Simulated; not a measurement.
Two isomers of C2H7NSi: A = `C/C=N\[SiH3]`, B = `CC1N[SiH2]1`.

Program: an electronic-structure code. Geometries: PBE0-D4/def2-TZVP. ΔE: electronic, gas phase. CCSD(T)/CBS is the MP2 limit (def2-TZVPP, def2-QZVPP) plus CCSD(T) − MP2 in def2-TZVPP, frozen cores. Functionals use def2-TZVPP.

Q: Which isomer does CCSD(T)/CBS put lower? Give the gap. (Estimate.)

A: The calculation gave: A, by 14.8 kcal/mol.

Q: Give E(B) − E(A) in kcal/mol with HF/def2-TZVPP, PBE0-D4, r2SCAN-D4, PBE-D4, LDA (SPW92), CCSD/def2-TZVPP, B2PLYP. (Estimate.)

A: The calculation gave: HF/def2-TZVPP 24.4, PBE0-D4 12.5, r2SCAN-D4 14.0, PBE-D4 12.9, LDA (SPW92) 8.5, CCSD/def2-TZVPP 16.3, B2PLYP 17.1. None reverses the order clearly.

Q: Does the order hold for the free energy at 298.15 K (harmonic terms from PBE0-D4)? (Best estimate.)

A: Computed: Yes: G(B) − G(A) = +17.8 kcal/mol.

Largest T1 diagnostic: 0.013.

In def2-TZVPP, CCSD(T) changes the Hartree–Fock value by −8.6 kcal/mol (the triples alone add −0.5 kcal/mol) and MP2 changes it by −10.9 kcal/mol. Leaving LDA and LC-ωPBE aside and taking each functional with its dispersion term where it has one, the values, not all of them listed here, spread over 6.4 kcal/mol, from HSE06-D4 to BLYP-D4. LDA lies −4.5 kcal/mol from PBE without D4.

Wall-clock times of runs on species here (11 atoms): BLYP-D4/def2-TZVPP single point (2 runs), 2.6 to 3.1 s each; PBE0-D4/def2-TZVPP single point (2 runs), 3.1 to 4.2 s each; MP2/def2-QZVPP single point (2 runs), 23 to 32 s each; CCSD(T)/def2-TZVPP single point (2 runs), 3.3 to 8 min each. They ran on 2 threads of Arm Neoverse V1 or Intel Xeon at 2.8 GHz. The hosts were shared, and the program was a development build.
